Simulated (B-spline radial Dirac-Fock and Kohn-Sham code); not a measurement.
## How the binding energies of Np²⁹⁺ add up

System: Np²⁹⁺ in the configuration [Kr] 4d10 4f14 5s2 5p2; nuclear rms radius 5.7436 fm (A = 237).

The computed values come from an atomic code on a B-spline grid: Dirac-Fock ΔSCF + Breit + QED. The model has no electron correlation. Energies are counted from the vacuum level.

All terms are in eV, carry their sign (relaxation lowers the binding energy) and add up to the binding energy; ⟨r⟩ is the mean radius of the orbital in the initial state.

```csv
subshell,−ε (Koopmans),relaxation,Gaunt,retardation,QED,binding energy,⟨r⟩ (bohr)
K (1s),120368.3,-89.72,-551.52,53.26,-266.14,119514.1,0.013
L1 (2s),23425.5,-48.20,-67.67,5.29,-44.36,23270.6,0.056
L2 (2p1/2),22601.4,-53.95,-113.84,10.79,-3.70,22440.7,0.045
L3 (2p3/2),18555.3,-47.84,-71.89,17.19,-5.85,18446.9,0.055
M1 (3s),6609.1,-22.22,-13.86,1.13,-10.48,6563.6,0.144
M2 (3p1/2),6235.2,-23.76,-23.09,1.84,-1.20,6189.0,0.136
M3 (3p3/2),5288.2,-20.56,-14.22,3.57,-1.59,5255.4,0.154
M4 (3d3/2),4702.7,-24.02,-10.63,1.10,0.71,4669.9,0.133
M5 (3d5/2),4512.9,-22.97,-7.60,1.19,0.24,4483.7,0.138
N1 (4s),2305.5,-5.51,-3.62,0.33,-2.83,2293.9,0.312
N2 (4p1/2),2134.1,-5.74,-5.87,0.49,-0.27,2122.7,0.311
N3 (4p3/2),1878.9,-4.42,-3.44,0.94,-0.39,1871.6,0.344
N4 (4d3/2),1606.8,-4.76,-2.18,0.23,0.20,1600.3,0.339
N5 (4d5/2),1559.2,-4.38,-1.44,0.26,0.09,1553.7,0.349
N6 (4f5/2),1203.2,-5.17,-0.44,0.00,0.19,1197.8,0.333
N7 (4f7/2),1190.6,-4.96,-0.09,0.00,0.14,1185.7,0.338
O1 (5s),1042.8,-0.58,-1.16,0.11,-0.86,1040.3,0.609
"O2,3 (5p)",923.3,-0.45,-1.31,0.26,-0.10,921.7,0.674
```

For the deepest level, K (1s), the Breit terms make up -0.417 % of the binding energy, QED -0.223 % and orbital relaxation -0.075 %.

Spin-orbit splittings: 2p 3993.8 eV, 3p 933.5 eV, 3d 186.2 eV, 4p 251.1 eV, 4d 46.61 eV, 4f 12.07 eV.

Going to the tabulated ground configuration of the next ion removes an electron from O2,3 (5p), computed at 921.7 eV. NIST lists 980 ± 50 eV as the ionisation energy of this species (theoretical), +58.34 eV from the computed value. Where a p, d or f shell is open in either ion the computed value averages over both j values and all terms, while the table refers to the lowest levels; that difference holds spin-orbit splitting (largest in heavy or highly charged ions), term energies where several electrons share open shells, and correlation, and it can reach 10 % or more.
